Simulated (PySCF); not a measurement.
Gas-phase reaction: 2 GaCl₂NH₂ + GaH₃ = 3 GaH + 2 Cl₂ + 2 NH₂

Energies from PySCF, thermal terms from the rigid-rotor harmonic-oscillator model, ideal gas at 1 bar. † marks an energy on the PBE0/def2-TZVP geometry and frequencies; other levels use their own. 6-31G* has spherical d functions here. Open shells (unrestricted): NH₂ (multiplicity 2); the rest are closed-shell singlets. B3LYP is the form with VWN-RPA correlation. Ga: all electrons, no relativistic terms. GaCl₂NH₂, GaH₃, GaH: computed as isolated molecules; such fragments, hydroxides, amides, oligomers or adducts are transient or little studied in the gas. Warning, point group unlike the PBE0 one: GaCl₂NH₂ (B3LYP/6-31G*).

B3LYP/6-31G* gives ΔH°(298 K) = 1437 kJ.

What do BLYP/def2-TZVP†, M06-2X/def2-TZVP†, LDA/def2-TZVP† give?

BLYP/def2-TZVP†: 1367 kJ; M06-2X/def2-TZVP†: 1609 kJ; LDA/def2-TZVP†: 1712 kJ. For scale, ΔH°(298 K) is 1437 kJ at this level, 1546 kJ at ωB97M-V/def2-TZVP†, and runs from 1367 to 1731 kJ over the 20 levels computed († marks an energy on the PBE0/def2-TZVP geometry).
